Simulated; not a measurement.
Stretching the Pb1–H2 bond in CH4OPb (SMILES C[O][PbH]) (multiplicity 1 held, fragments rigid). Energies count from the point at 1.878 Å.
Geometry at that point (charge 0, multiplicity 1):
```xyz
7

Pb    -0.181    -0.246     0.340
H     -1.228    -0.742    -1.138
O      1.005     1.069    -0.779
C      0.897     1.349    -2.156
H      0.711     2.418    -2.306
H      1.837     1.100    -2.662
H      0.088     0.788    -2.639
```

```
level                                   energy at R = 6.011 Å (kcal/mol)  cost
--------------------------------------  --------------------------------  ----
R-HF/def2-SVP                                                     128.60     -
U-HF/def2-SVP                                                      39.70     -
R-MP2/def2-SVP                                                     79.85     -
U-MP2/def2-SVP                                                     53.10     -
R-SCS-MP2/def2-SVP                                                 71.05     -
U-SCS-MP2/def2-SVP                                                 55.35     -
R-CCSD/def2-SVP                                                    63.39     -
U-CCSD/def2-SVP                                                    56.64     -
R-CCSD(T)/def2-SVP                                                 42.89     -
U-CCSD(T)/def2-SVP                                                 56.90     -
CASSCF(2,2)/def2-SVP                                               52.24     -
SC-NEVPT2 on CASSCF(2,2)/def2-SVP                                  54.74    ×1
FIC-NEVPT4(SD) on CASSCF(2,2)/def2-SVP                             56.62    ×1
FIC-MRCISD on CASSCF(2,2)/def2-SVP                                 56.59     -
FIC-MRCISD+Q on CASSCF(2,2)/def2-SVP                               57.28    ×1
```

The rows run from 39.70 (U-HF/def2-SVP) to 128.60 kcal/mol (R-HF/def2-SVP). In def2-SVP the value moves R-HF 128.60, R-MP2 79.85, R-CCSD 63.39, R-CCSD(T) 42.89, a shift of -85.71 from R-HF to R-CCSD(T). At 6.011 Å restricted coupled cluster has broken down: R-CCSD ends too high and R-CCSD(T) falls too low (U-CCSD(T) gives 56.90, FIC-MRCISD+Q 57.28), which is a failure of the method on a closed-shell reference and not the bond's true energy.

R- and RO- levels are restricted; in cc, def2 and unpolarised 6-31G sets they are followed outwards from rest. U- levels take the lowest unrestricted solution at each point, which mixes spins at long bonds. Active spaces are followed from a long bond inwards. Levels need not reach the same state.

Frozen-core correlation. Filled d and f shells under p-block atoms count as core.

Doubts at one or more of the structures used: a restricted determinant that unrestricted orbitals would lower (R-HF/def2-SVP, R-MP2/def2-SVP, R-SCS-MP2/def2-SVP, R-CCSD/def2-SVP, R-CCSD(T)/def2-SVP); a spin-contaminated determinant (U-HF/def2-SVP, U-MP2/def2-SVP, U-SCS-MP2/def2-SVP, U-CCSD/def2-SVP, U-CCSD(T)/def2-SVP); other coupled-cluster roots lie near (R-CCSD/def2-SVP, R-CCSD(T)/def2-SVP); T1 above 0.05 (R-CCSD/def2-SVP, R-CCSD(T)/def2-SVP).

Programs: an electronic-structure code (Gaussian basis) for Hartree–Fock, density functionals and correlated methods. Values without a source in brackets are computed. In def2 rows elements past Kr take small-core potentials, without spin–orbit coupling.

Costs are rough ratios of core time to SC-NEVPT2 on CASSCF(2,2)/def2-SVP (about 4 s over the structures, on one shared machine); a dash marks a level with no comparable run of its own.

The program is a code for electronic structure.
